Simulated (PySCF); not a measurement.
Isomers of C6H11OPSi2, one GFN2-xTB conformer each. Single-point energies are computed at PBE0/pcSseg-1 (PySCF, gas phase, no added dispersion term), electronic only.

**Question.** Rank them by PBE0/pcSseg-1 energy, lowest first (kcal/mol).
A. `[CH:1]#[C:2][C:3]#[C:4][CH2:5][SiH2:6][Si@@H:7]([PH2:8])[O:9][CH3:10]` with C4–C5–Si6–Si7 62°, C5–Si6–Si7–P8 -46°, Si6–Si7–P8–H 42° and -51°, Si6–Si7–O9–C10 -171°
B. `[CH2:1]=[CH:2][SiH2:3][Si@@H:4]([PH2:5])[C:6]#[C:7][C:8]([CH3:9])=[O:10]` with C1–C2–Si3–Si4 107°, C2–Si3–Si4–P5 -56°, Si3–Si4–P5–H 42° and -51°

**Answer.** B (0.0), A (16.3).

As drawn, the lower has a C=O bond and a C=C bond outside aromatic rings, which the higher lacks; the higher has an Si–O bond, which the lower lacks. GFN2-xTB itself gives, in the same order: 22.1, 0.0. GFN2-xTB puts C#CC#CC[SiH2][Si@@H](P)OC lowest instead.

**Question.** Which frontier levels, dipoles and rotational constants go with these structures?

**Answer.** 
```tsv
SMILES	HOMO (eV, PBE0/pcSseg-1)	LUMO (eV)	dipole (D)	A, B, C (MHz)
C=C[SiH2][Si@@H](P)C#CC(C)=O	-7.43	-1.92	2.57	962.7, 402.3, 333.7
C#CC#CC[SiH2][Si@@H](P)OC	-6.96	-0.70	1.12	1037, 510.3, 391.9
```

Cost: two timed runs behind this (PBE0/pcSseg-1 NMR shielding; inputs of 21 atoms) needed 1.9 min of wall time each, on one thread of Arm Neoverse N1. The hosts were shared, so the times are rough.
